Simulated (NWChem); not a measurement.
```csv
,SMILES,formula,geometry optimised at
A,CB(C)S,C2H7BS,PBE0/def2-SVP
B,OB(O)S,BH3SO2,PBE0/def2-SVP
C,[SiH2](C=O)OC,C2H6O2Si,PBE-D3(BJ)/def2-SVP
D,[NH2][Sn][CH3],"CH5NSn, singlet",PBE0/def2-SVP
```

Question: Rank by dipole moment, lowest first, as NWChem gives it at PBE0/def2-SVP; def2 core potentials past Kr. Flexible species stand in one conformer each, which need not be the lowest.

Answer: D (0.93 D), A (1.24 D), C (1.53 D), B (3.74 D)
